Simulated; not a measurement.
Values are calculated unless marked as measured or tabulated.
All-electron atom: the einsteinium ion Es94+ in [He] 2s2 2p1 (the NIST ground configuration).

Level of theory: scalar-relativistic Kohn-Sham, LB94 model potential, spin-polarised, spherical densities, finite nucleus; open shells are filled with parallel spins first (spin-orbit coupling, left out, can overturn this in heavy ions); Fermi nuclear charge, rms radius 5.85 fm (estimated from 0.836 A^(1/3) + 0.57 fm) (a radial shooting solver on a logarithmic mesh with Libxc functionals).

Energy parts (eV):
| part | energy |
|---|---|
| kinetic | 587685.68 |
| electron-nucleus | -1019999.04 |
| Hartree | 10926.38 |
(The LB94 potential has no energy functional, so no total or exchange-correlation energy is given.)

Orbitals (lengths in bohr, moments of r in powers of bohr):
| orbital | occ. | eigenvalue (eV) | <r^2> | <r> |
|---|---|---|---|---|
| 1s down | 1 | -152765.6 | 0.0002094 | 0.01215 |
| 1s up | 1 | -152754.3 | 0.0002094 | 0.01215 |
| 2s up | 1 | -38612.90 | 0.002938 | 0.04966 |
| 2s down | 1 | -38557.30 | 0.002940 | 0.04967 |
| 2p up | 1 | -33559.24 | 0.002666 | 0.04672 |
| 2p down | 0 | -33507.75 | 0.002668 | 0.04673 |

The highest occupied level is 2p up at -33559 eV. The density falls to 0.001 e/bohr^3 at r = 0.22 bohr.

Cost: the run behind this needed 0.1 s of wall time on one thread (processor not recorded).
